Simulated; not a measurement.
Reaction (substitution at a C–N bond): `C=C[N]([GeH3])[SiH2]Cl` + `OCc1ccccc1` → `C=COCc1ccccc1` + `Cl[SiH2][NH][GeH3]`

Calculated with an electronic-structure code (gas phase, PBE0-D4/def2-TZVP geometries, no zero-point term in ΔE). CCSD(T)/CBS adds triple-zeta CCSD(T) − MP2 to the extrapolated MP2 energy (def2 sets, frozen cores). Functionals use def2-TZVPP. B3LYP here is the variant with VWN-RPA as its local correlation; programs differ in this. For Ge outer-core shells are correlated without core-valence functions, which leaves a few kJ/mol of doubt a bond. Scalar relativity is left out up to krypton. One conformer a species, not always the lowest.

`C=C[N]([GeH3])[SiH2]Cl`:

Z-matrix (Å, degrees):
```
Ge
N 1 1.865
H 1 1.535 2 109.4
H 1 1.532 2 105.0 3 -119.7
H 1 1.535 2 108.4 3 120.7
C 2 1.394 1 118.6 3 -58.9
Si 2 1.716 1 121.1 3 112.3
C 6 1.332 2 127.2 1 -0.6
H 6 1.089 2 114.1 1 -179.8
Cl 7 2.063 2 112.8 1 -82.1
H 7 1.477 2 109.2 1 35.8
H 7 1.479 2 108.6 1 159.8
H 8 1.084 6 123.2 2 1.3
H 8 1.081 6 119.7 2 -178.7
```

`OCc1ccccc1`:

```xyz
16

O     2.577   -1.036    0.743
C     2.055   -0.042   -0.110
C     0.552    0.036   -0.101
C    -0.215   -1.120    0.003
C    -1.599   -1.049   -0.010
C    -2.234    0.179   -0.134
C    -1.477    1.335   -0.237
C    -0.092    1.262   -0.216
H     2.238   -0.876    1.628
H     2.472    0.947    0.126
H     2.408   -0.306   -1.112
H     0.285   -2.077    0.101
H    -2.185   -1.957    0.073
H    -3.317    0.233   -0.144
H    -1.966    2.299   -0.326
H     0.498    2.171   -0.285
```

`C=COCc1ccccc1`:

Cartesian coordinates in Å:
```
C -0.972 3.912 0.215
C -0.572 2.895 -0.535
O -0.381 1.654 -0.041
C 0.051 0.689 -0.992
C 0.214 -0.628 -0.305
C 1.430 -0.974 0.273
C 1.576 -2.183 0.935
C 0.504 -3.058 1.023
C -0.713 -2.721 0.449
C -0.854 -1.511 -0.212
H -1.108 4.885 -0.234
H -1.166 3.791 1.274
H -0.375 3.011 -1.600
H -0.691 0.611 -1.796
H 1.002 1.011 -1.433
H 2.267 -0.287 0.205
H 2.529 -2.444 1.381
H 0.618 -4.006 1.538
H -1.553 -3.403 0.514
H -1.806 -1.245 -0.659
```

`Cl[SiH2][NH][GeH3]`:

```xyz
10

Cl   -2.362   -1.576    0.375
Si   -0.971   -0.766   -0.929
N    -0.180    0.611   -0.323
Ge    1.193    0.625    0.913
H     0.031   -1.831   -1.154
H    -1.724   -0.414   -2.154
H    -0.669    1.490   -0.415
H     1.811   -0.778    0.868
H     0.660    0.940    2.322
H     2.211    1.698    0.496
```

| level | ΔE (kJ/mol) | difference from CCSD(T)/CBS |
| --- | --- | --- |
| PBE-D4 | 14.9 | -1.3 |
| r2SCAN-D4 | 11.4 | -4.8 |
| PBE0-D4 | 15.5 | -0.7 |
| B3LYP-D4 | 11.8 | -4.4 |
| ωB97X-V | 10.2 | -6.0 |
| ωB97M-V | 12.0 | -4.2 |
| B2PLYP | 8.1 | -8.1 |
| PBE | 8.9 | -7.3 |
| r2SCAN | 10.2 | -6.0 |
| PBE0 | 10.3 | -5.9 |
| B3LYP | 1.8 | -14.4 |
| HF/def2-TZVPP | -5.0 | -21.2 |
| MP2/def2-TZVPP | 20.3 | 4.1 |
| SCS-MP2/def2-TZVPP | 14.2 | -2.0 |
| CCSD/def2-TZVPP | 12.4 | -3.8 |
| CCSD(T)/def2-TZVPP | 14.8 | -1.4 |
| HF/def2-QZVPP | -5.8 | -22.0 |
| MP2/def2-QZVPP | 20.8 | 4.6 |
| SCS-MP2/def2-QZVPP | 14.5 | -1.7 |
| HF/CBS(def2) | -5.9 | -22.1 |
| MP2/CBS(def2) | 21.7 | 5.5 |
| CCSD/CBS(def2) | 13.8 | -2.4 |
| CCSD(T)/CBS | 16.2 | 0 |

Largest T1 diagnostic among the species: 0.012.

In def2-TZVPP, CCSD(T) changes the Hartree–Fock value by +19.8 kJ/mol (the triples alone add +2.4 kJ/mol) and MP2 changes it by +25.3 kJ/mol. The D4 term adds +10.1 kJ/mol with B3LYP and +5.2 kJ/mol with PBE0; it sums over pairs of atoms, weighted by their polarisabilities, and B3LYP, whose exchange is more repulsive, gets the larger term.

CCSD(T)/CBS has its own doubt, a few kJ/mol and more with outer-core shells, so smaller differences from it don't rank the levels.

Wall-clock times of runs on species here (10 to 20 atoms): PBE0-D4/def2-TZVPP single point (4 runs), 2.7 to 9 s each on 2 to 6 threads, plus one NVIDIA H100 GPU for 3 of the runs; PBE-D4/def2-TZVPP single point (4 runs), 2.7 to 13 s each on 2 to 6 threads, plus one NVIDIA H100 GPU for 3 of the runs; wB97X-V/def2-TZVPP single point (4 runs), 5 to 9 s each on 2 to 6 threads, plus one NVIDIA H100 GPU for 3 of the runs; wB97M-V/def2-TZVPP single point (4 runs), 6 to 14 s each on 2 to 6 threads, plus one NVIDIA H100 GPU for 3 of the runs; CCSD(T)/def2-TZVPP single point (4 runs), 17 s to 2.8 min each on 2 to 6 threads, plus one NVIDIA H100 GPU for 3 of the runs; PBE0-D4/def2-TZVP vibrational analysis (2 runs), 2.3 to 9 min each on 2 to 4 threads, plus one NVIDIA H100 GPU for one of the runs. They ran on AMD EPYC 7R13 or Arm Neoverse V1 (where recorded). Some hosts and some GPUs were shared with other jobs. The program was a development build.
